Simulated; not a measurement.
Reactions of `F[BH][AlH][F]`.

Isolated molecules relaxed with PBE0-D4/def2-TZVP; ΔE leaves out vibrations. CCSD(T)/CBS adds triple-zeta CCSD(T) − MP2 to the extrapolated MP2 energy (def2 sets, frozen cores). This one scheme is used for every species, atoms too. DFT in def2-TZVPP. Open shells (•) are unrestricted, without spin–orbit coupling. Spin–orbit coupling would lower the free atoms: a little for Al, B, F. For Se outer-core shells are correlated without core-valence functions, so the limit isn't a true one: a few kJ/mol of doubt a bond, and 10 to 20 or more in all where bonds break to atoms. Scalar relativity is left out up to krypton. Each species was taken in one conformer, which may not be the lowest.

| reaction | B2PLYP (kJ/mol) | HF/CBS(def2) (kJ/mol) | CCSD(T)/CBS(def2) (kJ/mol) |
| --- | --- | --- | --- |
| `F[BH][AlH][F]` + H₂ → `F[BH][AlH2]` + H–F | 176 | 167 | 172 |
| `F[BH][AlH][F]` + NH₃ → `[NH2][AlH][BH]F` + H–F | 94 | 104 | 88 |
| `F[BH][AlH][F]` → Al• + B• + 2 F• + 2 H• | 2105 | 1638 | 2122 |
| `F[BH][AlH][F]` + `CN[SiH3]` → `C[N]([SiH3])[AlH][F]` + `BF` | -145 | -142 | -146 |
| `F[BH][AlH][F]` + CH₃SH → `C[S][AlH][F]` + `BF` | -153 | -152 | -154 |
| `F[BH][AlH][F]` + `C#N` → `N#CBF` + `[F][AlH2]` | -89 | -93 | -83 |
| `F[BH][AlH][F]` + `O[SiH3]` → `[F][AlH][O][SiH3]` + `BF` | -215 | -229 | -210 |
| `F[BH][AlH][F]` + H₂Se → `FB[SeH]` + `[F][AlH2]` | -117 | -111 | -117 |
| `F[BH][AlH][F]` + `[SiH3]S` → `[F][AlH][S][SiH3]` + `BF` | -164 | -166 | -167 |
| `F[BH][AlH][F]` + `CC(=O)O` → `CC(=O)OBF` + `[F][AlH2]` | -161 | -173 | -158 |

Largest T1 diagnostic: 0.018, for Al•.

Wall times of runs on species here (2 to 12 atoms): PBE0-D4/def2-TZVPP single point (22 runs), 0.05 to 5.5 s each; PBE0-D4/def2-TZVP vibrational analysis (21 runs), 0.15 s to 2.8 min each. They ran on 2 to 4 threads of various AMD EPYC, Arm Neoverse and Intel Xeon processors (where recorded). Some hosts were shared, and the program was a development build.
